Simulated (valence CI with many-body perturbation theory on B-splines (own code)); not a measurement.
Energy levels of Sg93+

Method: configuration interaction combined with many-body perturbation theory (CI+MBPT): three valence electrons over a frozen Dirac-Fock core [Ne], radial functions for each j: 11 s, 11 p, 10 d, 8 f, 5 g, 2 h, with the one-electron correlation potential Σ1 (screened to all orders), the two-electron term Σ2, the three-electron term Σ3, Breit, model QED; selected single and double excitations, second order for the rest, scaled by the run's own slope (own B-spline code, finite nucleus).

No measured spectrum was set against this ion. As an estimate, large intervals hold to a few tenths of a per cent, small ones and those within an open d or f shell to about a per cent.

Levels 91 to 135 of 174, with energies above the lowest level, (3s^2 3p1/2) J=1/2. "Leading %" is the weight of the configuration and term that name the level; weights of strongly mixed levels are sums over their largest components and can fall short, so below about 35 % the name and the second component can differ from the true leading terms, or belong to a minority configuration. In the jj column 3d3/2^4 stands for four electrons in 3d with j = 3/2. Lifetimes count E1, E2, E3, M1 and M2 decay at the calculated energies, and are blank where another channel may lead or the interval is too uncertain; long ones can be off by a factor of two.

```tsv
No.	Configuration	Term	J	E (Ry)	Leading %	g	Lifetime	Leading jj
91	3p²3d	²F	5/2	560.96	29	1.119	4.97 fs	3p3/2^2 3d3/2 (100 %)
92	3p²3d	²F	7/2	561.02	40	1.075	5.08 fs	3p3/2^2 3d3/2 (100 %)
93	3p²3d	⁴P	1/2	561.11	52	1.780	4.85 fs	3p3/2^2 3d3/2 (100 %)
94	3p²3d	²D	3/2	563.54	71	0.813	5.02 fs	3p3/2^2 3d3/2 (100 %)
95	3s²4s	²S	1/2	567.76	99	1.978	2.26 fs	3s^2 4s (99 %)
96	3s²4p	²P°	1/2	577.68	99	0.649	7.49 fs	3s^2 4p1/2 (99 %)
97	3p3d²	⁴F°	3/2	584.45	29	0.884	5.34 fs	3p3/2 3d3/2^2 (100 %)
98	3p3d²	²G°	7/2	585.21	35	1.004	5.59 fs	3p3/2 3d3/2^2 (100 %)
99	3p3d²	⁴F°	5/2	585.24	32	0.962	5.47 fs	3p3/2 3d3/2^2 (100 %)
100	3p3d²	⁴D°	1/2	585.37	69	0.224	5.32 fs	3p3/2 3d3/2^2 (100 %)
101	3s3p4s	⁴P°	1/2	586.96	84	2.331	2.59 fs	3s 3p1/2 4s (99 %)
102	3p3d²	²P°	3/2	588.52	40	1.303	5.35 fs	3p3/2 3d3/2^2 (99 %)
103	3s3p4s	⁴P°	3/2	588.68	57	1.523	2.40 fs	3s 3p1/2 4s (99 %)
104	3p²3d	²F	7/2	590.00	50	1.224	6.85 fs	3p3/2^2 3d5/2 (100 %)
105	3p²3d	⁴F	9/2	590.04	66	1.228	6.96 fs	3p3/2^2 3d5/2 (100 %)
106	3s3p4s	²P°	1/2	590.25	95	0.710	2.70 fs	3s 3p1/2 4s (100 %)
107	3p²3d	²P	1/2	591.54	64	1.052	6.64 fs	3p3/2^2 3d5/2 (100 %)
108	3p²3d	²D	5/2	593.65	73	1.183	6.82 fs	3p3/2^2 3d5/2 (100 %)
109	3p²3d	²P	3/2	594.58	46	1.188	6.59 fs	3p3/2^2 3d5/2 (100 %)
110	3p²3d	²D	5/2	595.00	52	1.187	6.68 fs	3p3/2^2 3d5/2 (99 %)
111	3s3p4p	⁴D	1/2	596.07	71	0.277	3.97 fs	3s 3p1/2 4p1/2 (100 %)
112	3s3p4p	⁴D	3/2	597.81	38	1.079	2.48 fs	3s 3p1/2 4p1/2 (100 %)
113	3s3p4p	⁴P	1/2	599.97	44	1.885	3.63 fs	3s 3p1/2 4p1/2 (100 %)
114	3d³	²D	3/2	610.83	44	0.750	5.88 fs	3d3/2^3 (100 %)
115	3p²4s	⁴P	1/2	613.15	45	1.977	2.84 fs	3p1/2^2 4s (99 %)
116	3p3d²	⁴G°	9/2	613.73	61	1.146	8.00 fs	3p3/2 3d3/2 3d5/2 (100 %)
117	3p3d²	⁴F°	7/2	614.44	33	1.185	7.77 fs	3p3/2 3d3/2 3d5/2 (100 %)
118	3p3d²	²H°	11/2	615.69	75	1.107	8.42 fs	3p3/2 3d3/2 3d5/2 (100 %)
119	3p3d²	⁴P°	5/2	615.95	35	1.226	7.67 fs	3p3/2 3d3/2 3d5/2 (100 %)
120	3p3d²	⁴D°	3/2	616.00	45	1.059	7.56 fs	3p3/2 3d3/2 3d5/2 (100 %)
121	3p3d²	⁴D°	5/2	616.05	51	1.228	7.69 fs	3p3/2 3d3/2 3d5/2 (100 %)
122	3p3d²	²S°	1/2	616.06	41	1.566	7.50 fs	3p3/2 3d3/2 3d5/2 (100 %)
123	3p3d²	²G°	7/2	616.58	42	1.068	7.92 fs	3p3/2 3d3/2 3d5/2 (100 %)
124	3p3d²	²G°	7/2	617.95	38	1.097	7.75 fs	3p3/2 3d3/2 3d5/2 (99 %)
125	3p3d²	²D°	5/2	618.06	46	1.159	7.61 fs	3p3/2 3d3/2 3d5/2 (99 %)
126	3p3d²	²G°	9/2	618.46	70	1.060	7.98 fs	3p3/2 3d3/2 3d5/2 (100 %)
127	3p3d²	²P°	3/2	618.58	34	1.311	7.45 fs	3p3/2 3d3/2 3d5/2 (100 %)
128	3p3d²	²D°	3/2	619.69	54	1.044	7.63 fs	3p3/2 3d3/2 3d5/2 (100 %)
129	3p3d²	²F°	5/2	620.23	72	0.924	7.63 fs	3p3/2 3d3/2 3d5/2 (100 %)
130	3p3d²	²P°	1/2	620.74	73	0.658	7.58 fs	3p3/2 3d3/2 3d5/2 (100 %)
131	3p²4p	²P°	1/2	621.81	47	0.642	1.80 fs	3p1/2^2 4p1/2 (99 %)
132	3d³	⁴F	5/2	640.94	77	1.044	8.73 fs	3d3/2^2 3d5/2 (100 %)
133	3d³	⁴P	3/2	641.69	38	1.124	8.63 fs	3d3/2^2 3d5/2 (100 %)
134	3d³	²H	9/2	641.73	51	0.998	9.19 fs	3d3/2^2 3d5/2 (100 %)
135	3d³	²G	7/2	642.03	51	1.006	8.95 fs	3d3/2^2 3d5/2 (100 %)
```

Where two levels of one J and parity lie close, their mixing, g and order are uncertain.

Time and hardware: the run behind this took 55 s of wall time on one thread of Intel Xeon 6975P-C (Granite Rapids). The host was shared with other jobs.
